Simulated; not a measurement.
Task: Coulomb parameter of the 5f shell of the californium ion Cf3+ in the model configuration [Rn] 5f8 7s1, as a second difference U = [E(n + 0.5) + E(n - 0.5) - 2 E(n)] / (0.5)^2 with all orbitals relaxed. "Bare": the charge of the atom changes with n. "Screened": the 7s shell takes up the change at fixed total charge, which measures U(5f,5f) + U(7s,7s) - 2 U(5f,7s). All-electron calculation, scalar-relativistic Kohn-Sham, PBE, spin-unpolarised, spherical densities, point nucleus. Program: a radial shooting solver on a logarithmic mesh with Libxc functionals. Estimate both.

Result: U(bare) = 15.960 eV, U(screened by 7s) = 4.801 eV, against the Slater integral F0(5f,5f) = 22.769 eV with frozen orbitals.

Timing: 5 timed runs behind this took 0.22 to 0.23 s of wall time each (median 0.23 s), on one thread (processor not recorded).
